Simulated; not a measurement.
Pa3+, configuration [Rn] 5f1.5 7p0.5 (fractional occupations, a model configuration). Calculated with a radial shooting solver on a logarithmic mesh with Libxc functionals: Dirac Kohn-Sham, PBE, spin-unpolarised, spherical densities, finite nucleus; open shells fill j = l - 1/2 first; Fermi nuclear charge, rms radius 5.6995 fm.

Unscreened Slater integrals over Kohn-Sham orbitals (hartree). Large and small components are both included. Empty in this configuration: 5f7/2.

| integral | value |
|---|---|
| F0(7p1/2,7p1/2) | 0.23714 |
| F0(7p1/2,5f5/2) | 0.29783 |
| G2(7p1/2,5f5/2) | 0.021367 |
| F0(7p1/2,6p3/2) | 0.28799 |
| G2(7p1/2,6p3/2) | 0.024420 |
| F0(7p1/2,6p1/2) | 0.29263 |
| G0(7p1/2,6p1/2) | 0.015489 |
| F0(7p1/2,5f7/2) | 0.29711 |
| G4(7p1/2,5f7/2) | 0.020153 |
| F0(5f5/2,5f5/2) | 0.63544 |
| F2(5f5/2,5f5/2) | 0.31463 |
| F4(5f5/2,5f5/2) | 0.20394 |
| F0(5f5/2,6p3/2) | 0.53298 |
| F2(5f5/2,6p3/2) | 0.24614 |
| G2(5f5/2,6p3/2) | 0.17296 |
| G4(5f5/2,6p3/2) | 0.12682 |
| F0(5f5/2,6p1/2) | 0.57572 |
| G2(5f5/2,6p1/2) | 0.21802 |
| F0(5f5/2,5f7/2) | 0.62856 |
| F2(5f5/2,5f7/2) | 0.31102 |
| F4(5f5/2,5f7/2) | 0.20149 |
| G2(5f5/2,5f7/2) | 0.31073 |
| G4(5f5/2,5f7/2) | 0.20134 |
| G6(5f5/2,5f7/2) | 0.14712 |
| F0(6p3/2,6p3/2) | 0.48305 |
| F2(6p3/2,6p3/2) | 0.26581 |
| F0(6p3/2,6p1/2) | 0.50905 |
| G2(6p3/2,6p1/2) | 0.26581 |
| F0(6p3/2,5f7/2) | 0.52939 |
| F2(6p3/2,5f7/2) | 0.24712 |
| G2(6p3/2,5f7/2) | 0.17736 |
| G4(6p3/2,5f7/2) | 0.12947 |
| F0(6p1/2,6p1/2) | 0.54210 |
| F0(6p1/2,5f7/2) | 0.57110 |
| G4(6p1/2,5f7/2) | 0.15833 |
| F0(5f7/2,5f7/2) | 0.62190 |
| F2(5f7/2,5f7/2) | 0.30768 |
| F4(5f7/2,5f7/2) | 0.19928 |
| F6(5f7/2,5f7/2) | 0.14558 |

Cost: the calculation behind this took 0.29 s of wall time on one thread (processor not recorded).
